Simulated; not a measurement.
Born–Oppenheimer molecular dynamics of C$_{2}$H$_{8}$AlN (12 atoms, charge 0, multiplicity 1). It starts from a rough guess of a transition structure, not a stationary point.

The calculation used UKS PBE/6-31G.

```
ensemble                      : NVE (velocity Verlet)
time step                     : 0.5 fs
steps asked                   : 150
starting velocities drawn for : 300 K
seed                          : 146693
```

First frame:

```xyz
12
Properties=species:S:1:pos:R:3
Al -0.314 0.348 -0.032
N 1.004 -1.459 0.051
C -1.569 -1.044 -0.449
H -0.306 -1.609 -0.260
C 0.497 2.143 0.330
H 1.279 -1.846 0.945
H 1.744 -1.676 -0.605
H -2.348 -1.289 0.274
H -1.996 -1.100 -1.450
H 1.305 2.084 1.070
H 0.939 2.579 -0.576
H -0.236 2.868 0.704
```

Task: What does the run give?

Result: All steps were run.

| Item | Value |
| --- | --- |
| steps done | 150 |
| time covered | 75 fs |
| mean temperature over the second half | 1510 K |
| spread of the potential energy over the second half | 39.0 meV per atom |
| mean potential energy of the second half above the start | -130.4 meV per atom |

The conserved energy stayed within 0.55 meV per atom of its start (net change 0.13 meV per atom), so the integration is sound. The kinetic energy rose, since the run started high on the potential surface and went downhill. A run of 0.075 ps of so small a system gives no equilibrium averages. The orbitals were unrestricted but ended closed-shell. Limits of this set-up: no polarisation functions.

Task: What happens to the structure?

Result: The planned step would form N2–H4 and break Al1–N2, C3–H4. These pairs go: N2–H4 1.35 → 4.34 Å, Al1–N2 2.24 → 1.86 Å, C3–H4 1.40 → 1.31 Å. In the last frame they stand as before the step (other bonds may differ from the relaxed reactants and products). It ends as one piece, C2H8AlN. Pairs count as bonded within 1.25 times the sum of covalent radii (0.12 Å more for H–H). This is one draw of velocities; another would differ in detail.

Task: How do temperature and energy run in time?

Result: 
```
time (fs)  T (K)  potential energy less start (eV)  conserved less start (meV/atom)
        0    300                             0.000                             0.00
      2.5    234                             0.086                             0.06
        5    239                             0.079                             0.07
      7.5    364                            -0.081                             0.07
       10    617                            -0.412                            -0.26
     12.5    523                            -0.284                             0.35
       15    815                            -0.668                            -0.22
     17.5    732                            -0.557                             0.15
       20   1140                            -1.086                            -0.01
     22.5   1364                            -1.378                            -0.23
       25   1616                            -1.708                            -0.50
     27.5   1519                            -1.576                             0.00
       30   1325                            -1.323                             0.15
     32.5   1524                            -1.587                            -0.44
       35   1238                            -1.207                             0.49
     37.5   1752                            -1.881                            -0.31
       40   1702                            -1.811                             0.12
     42.5   2006                            -2.206                            -0.05
       45   2117                            -2.355                            -0.49
     47.5   1950                            -2.135                            -0.19
       50   1891                            -2.057                            -0.07
     52.5   1511                            -1.563                             0.17
       55   1660                            -1.761                            -0.24
     57.5   1325                            -1.321                             0.33
       60   1456                            -1.499                            -0.46
     62.5   1061                            -0.981                             0.16
       65   1098                            -1.031                             0.05
     67.5   1256                            -1.241                            -0.45
       70   1099                            -1.033                             0.00
     72.5   1200                            -1.165                            -0.10
       75    957                            -0.848                             0.13
```

Run time: 7.7 min on 1 thread of Arm Neoverse V2 (shared host), peak memory 0.13 GiB.
